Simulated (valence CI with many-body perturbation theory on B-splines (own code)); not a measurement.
Results of a calculation; reference values are marked as such.
## Ladder of approximations for Hs⁷⁵⁺

Method: configuration interaction combined with many-body perturbation theory (CI+MBPT): five valence electrons over a frozen Dirac-Fock core [Ar] 3d10, a basis of 9 s, 9 p, 8 d, 6 f, 3 g, 1 h functions for each j, with the one-electron correlation potential Σ1, the two-electron term Σ2, the three-electron term Σ3, Breit, model QED; selected CI, second order for the rest (own B-spline code, finite nucleus).

The last digits are not significant, and no measured levels were compared; by estimate large intervals hold to a few tenths of a per cent, small ones and those within an open d or f shell to about a per cent. Among the levels kept, up to 560 cm⁻¹ of a level comes from second order outside the variational space, and about a tenth of that is noise between levels of different J, which matters for small intervals.

Each rung adds one term. CI alone is the Dirac-Coulomb CI over the frozen core; QED comes last and gives the full result, which names the levels. Energies are above (4s^2 4p1/2^2 4p3/2) J=3/2 on the same rung, in eV.

Levels are named by their leading jj configuration (3d3/2^4 stands for four electrons in 3d with j = 3/2), which in mixed levels can hold well under half, so a name can repeat and another be missing. Letters in brackets count levels of one name in rising energy.

| Level | CI alone | Σ1 | Σ2 | Σ3 | Breit | QED | Full |
| --- | --- | --- | --- | --- | --- | --- | --- |
| (4s^2 4p1/2^2 4d3/2) J=3/2 | 285.3 | -0.46 | -0.34 | +0.01 | -0.26 | -1.67 | 282.6 |
| (4s^2 4p1/2^2 4d5/2) J=5/2 | 442.9 | -0.18 | -0.92 | 0.00 | -2.54 | -1.38 | 437.9 |
| (4s^2 4p1/2^2 4f5/2) J=5/2 | 746.1 | -0.24 | -0.85 | -0.25 | -3.72 | -1.67 | 739.3 |
| (4s^2 4p1/2 4p3/2^2) J=3/2 | 760.7 | +0.81 | +0.75 | +0.04 | -8.23 | +0.06 | 754.1 |
| (4s^2 4p1/2 4p3/2^2) J=5/2 | 770.6 | +0.76 | +0.56 | -0.02 | -8.25 | -0.03 | 763.7 |
| (4s^2 4p1/2 4p3/2^2) J=1/2 | 781.2 | +0.81 | +0.54 | -0.02 | -8.12 | +0.06 | 774.5 |
| (4s^2 4p1/2^2 4f7/2) J=7/2 | 797.8 | -0.08 | -0.88 | -0.32 | -4.99 | -1.60 | 789.9 |
| (4s 4p1/2^2 4p3/2^2) J=5/2 | 962.8 | +0.52 | +0.54 | +0.11 | -3.35 | -5.13 | 955.5 |
| (4s 4p1/2^2 4p3/2^2) J=1/2 | 989.2 | +0.52 | +0.10 | +0.05 | -3.19 | -5.02 | 981.6 |
| (4s 4p1/2^2 4p3/2^2) J=3/2 | 991.2 | +0.51 | -0.19 | +0.06 | -3.61 | -4.83 | 983.2 |
| (4s^2 4p1/2 4p3/2 4d3/2) J=5/2 [a] | 1043.8 | +0.35 | +0.46 | +0.07 | -8.79 | -1.62 | 1034.3 |
| (4s^2 4p1/2 4p3/2 4d3/2) J=3/2 [a] | 1045.6 | +0.35 | +0.33 | +0.07 | -8.58 | -1.67 | 1036.1 |
| (4s^2 4p1/2 4p3/2 4d3/2) J=1/2 [a] | 1045.4 | +0.35 | +0.41 | +0.08 | -8.45 | -1.63 | 1036.2 |
| (4s^2 4p1/2 4p3/2 4d3/2) J=7/2 | 1053.5 | +0.35 | +0.41 | +0.04 | -9.08 | -1.61 | 1043.6 |
| (4s^2 4p1/2 4p3/2 4d3/2) J=5/2 [b] | 1080.0 | +0.36 | -0.74 | -0.01 | -8.72 | -1.66 | 1069.3 |
| (4s^2 4p1/2 4p3/2 4d3/2) J=3/2 [b] | 1084.7 | +0.37 | -1.19 | -0.03 | -8.24 | -1.92 | 1073.7 |
| (4s^2 4p1/2 4p3/2 4d3/2) J=1/2 [b] | 1085.5 | +0.36 | -0.98 | -0.02 | -8.31 | -1.77 | 1074.8 |
| (4s^2 4p1/2 4p3/2 4d5/2) J=7/2 [a] | 1187.0 | +0.63 | +0.41 | +0.09 | -10.79 | -1.32 | 1176.1 |
| (4s^2 4p1/2 4p3/2 4d5/2) J=9/2 | 1197.5 | +0.63 | +0.36 | +0.05 | -11.22 | -1.32 | 1186.0 |

The middle columns are the shifts that each term adds.

(1) How does the ionisation energy move along the ladder, and which term matters most?

## Answers

(1) CI alone 5982.9, + Σ1 5984.7, + Σ2 5985.5, + Σ3 5985.0, + Breit 5978.9, + QED 5977.5 eV. The largest step is Breit, -6.1 eV. NIST lists 5980 ± 100 eV (theoretical).

The run behind this took 4.3 min of wall time on one thread of Arm Neoverse V1. The host was shared, so the time is rough.
